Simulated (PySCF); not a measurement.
# Atomic charges against the basis set

Compound: C3H7BrOSi.
Geometry (PBE0-D3(BJ)/def2-SVP, Å), atoms numbered from 1 in this order:
```
atom  x, y, z in Å
Br1    2.9444   -0.6303    2.5021
Si2    1.9510    0.3275    0.7763
O3     0.3210    0.0911    0.9831
C4    -0.6170    0.4533    0.0195
C5    -1.8476   -0.3777   -0.0693
C6    -0.8213   -0.4345   -1.1709
H7     2.4370   -0.3236   -0.4715
H8     2.2900    1.7775    0.7863
H9    -0.7184    1.5374   -0.1214
H10   -2.8023    0.1197   -0.2571
H11   -1.8951   -1.2297    0.6133
H12   -0.2004   -1.3327   -1.2256
H13   -1.0502    0.0230   -2.1370
```

PBE0 throughout (PySCF), one geometry, spherical d and f functions. The structure is a single PBE0-D3(BJ)/def2-SVP conformer in the gas phase; no vibrational or solvent corrections. The calculation is non-relativistic, for bromine too. Atoms taken as equivalent share a column and are averaged. The first 7 of 9 kinds of atom are listed.

Mulliken charges (e):

```tsv
basis	functions	Br1	Si2	O3	C4	C5/C6	H7/H8	H9
STO-3G	54	-0.204	+0.687	-0.356	+0.006	-0.183	-0.108	+0.079
pcSseg-0	88	-0.284	+0.879	-0.815	-0.010	-0.474	-0.062	+0.252
6-31G	90	-0.198	+0.796	-0.712	+0.076	-0.355	-0.103	+0.184
6-31G*	120	-0.263	+0.688	-0.570	+0.110	-0.394	-0.072	+0.180
cc-pVDZ	136	-0.199	+0.500	-0.396	+0.069	-0.070	-0.052	+0.037
def2-SVP	141	-0.260	+0.651	-0.459	+0.077	-0.103	-0.075	+0.057
pcSseg-1	168	-0.349	+0.864	-0.603	+0.055	-0.232	-0.096	+0.124
aug-cc-pVDZ	218	-0.365	+0.179	-0.946	+1.315	+0.766	+0.321	-0.515
def2-TZVP	251	-0.210	+0.412	-0.316	+0.025	-0.241	-0.023	+0.106
cc-pVTZ	295	-0.196	+0.376	-0.304	+0.099	-0.234	-0.029	+0.099
```

IAO charges (e):

| basis | functions | Br1 | Si2 | O3 | C4 | C5/C6 | H7/H8 | H9 |
| --- | --- | --- | --- | --- | --- | --- | --- | --- |
| STO-3G | 54 | -0.172 | +0.753 | -0.442 | -0.024 | -0.286 | -0.116 | +0.120 |
| pcSseg-0 | 88 | -0.200 | +0.773 | -0.577 | +0.036 | -0.313 | -0.094 | +0.140 |
| 6-31G | 90 | -0.199 | +0.767 | -0.582 | +0.038 | -0.310 | -0.093 | +0.140 |
| 6-31G* | 120 | -0.250 | +0.933 | -0.620 | +0.067 | -0.302 | -0.136 | +0.132 |
| cc-pVDZ | 136 | -0.244 | +0.922 | -0.614 | +0.068 | -0.305 | -0.135 | +0.132 |
| def2-SVP | 141 | -0.245 | +0.937 | -0.615 | +0.068 | -0.296 | -0.141 | +0.128 |
| pcSseg-1 | 168 | -0.244 | +0.943 | -0.625 | +0.065 | -0.303 | -0.140 | +0.133 |
| aug-cc-pVDZ | 218 | -0.248 | +0.930 | -0.625 | +0.065 | -0.314 | -0.133 | +0.137 |
| def2-TZVP | 251 | -0.254 | +0.973 | -0.636 | +0.067 | -0.314 | -0.146 | +0.137 |
| cc-pVTZ | 295 | -0.252 | +0.959 | -0.631 | +0.067 | -0.315 | -0.142 | +0.137 |

Hirshfeld charges (e):

```csv
basis,functions,Br1,Si2,O3,C4,C5/C6,H7/H8,H9
STO-3G,54,-0.192,+0.508,-0.226,+0.052,-0.056,-0.078,+0.015
pcSseg-0,88,-0.117,+0.408,-0.240,+0.038,-0.085,-0.073,+0.039
6-31G,90,-0.120,+0.383,-0.256,+0.038,-0.085,-0.063,+0.046
6-31G*,120,-0.123,+0.365,-0.225,+0.038,-0.086,-0.067,+0.048
cc-pVDZ,136,-0.104,+0.366,-0.204,+0.031,-0.092,-0.074,+0.044
def2-SVP,141,-0.105,+0.374,-0.209,+0.033,-0.093,-0.076,+0.044
pcSseg-1,168,-0.104,+0.378,-0.221,+0.030,-0.094,-0.074,+0.047
aug-cc-pVDZ,218,-0.099,+0.379,-0.229,+0.021,-0.101,-0.071,+0.051
def2-TZVP,251,-0.099,+0.371,-0.223,+0.024,-0.098,-0.072,+0.050
cc-pVTZ,295,-0.102,+0.370,-0.217,+0.025,-0.098,-0.072,+0.049
```

Some averages cover members that differ in this geometry, most widely: C5/C6, Mulliken in aug-cc-pVDZ +0.686 to +0.847; C5/C6, Mulliken in pcSseg-1 -0.248 to -0.216; C5/C6, IAO in 6-31G -0.325 to -0.296; C5/C6, IAO in pcSseg-0 -0.326 to -0.300 e.

Which scheme is steadiest as the basis changes?

Largest range over the bases for any column: Hirshfeld 0.14 e, IAO 0.22 e, Mulliken 1.33 e. Hirshfeld charges move least and Mulliken charges most, counted in e. Without the minimal STO-3G basis the ranges are Hirshfeld 0.05, IAO 0.21, Mulliken 1.33 e.

How much do the charges still move between the two largest bases, def2-TZVP and cc-pVTZ?

At most, over all atoms: Mulliken 0.074 e, IAO 0.014 e, Hirshfeld 0.006 e.

What do the same runs give for the total energy, the frontier levels and the dipole moment?

```csv
basis,energy (Eh),HOMO (eV),LUMO (eV),μ (D)
STO-3G,-3022.9245,-4.58,4.55,2.54
pcSseg-0,-3053.0986,-7.99,0.00,3.34
6-31G,-3056.2819,-7.72,-0.14,3.39
6-31G*,-3056.4692,-7.69,0.23,2.67
cc-pVDZ,-3056.7752,-7.73,0.37,2.32
def2-SVP,-3056.2564,-7.84,0.45,2.37
pcSseg-1,-3056.4932,-7.91,0.22,2.49
aug-cc-pVDZ,-3056.7934,-7.85,-0.30,2.38
def2-TZVP,-3056.8898,-7.86,0.14,2.29
cc-pVTZ,-3056.9301,-7.84,0.13,2.30
```

The dipole is fixed by the density alone, so its range of 1.10 D shows that the density itself changes with the basis, not only its division among atoms.

Run times: 10 timed runs behind this (inputs of 13 atoms) took 5 to 50 s of wall time each (median 15 s), on one thread of Arm Neoverse V1 or Arm Neoverse V2 (where recorded). Of these: PBE0/STO-3G NMR shielding, 5 s; PBE0/6-31G NMR shielding, 10 s; PBE0/pcSseg-1 NMR shielding, 14 s; PBE0/def2-SVP NMR shielding, 15 s; PBE0/aug-cc-pVDZ NMR shielding, 30 s; PBE0/cc-pVTZ NMR shielding, 50 s. Each time covers all that its run computed. Some hosts were shared with other jobs.
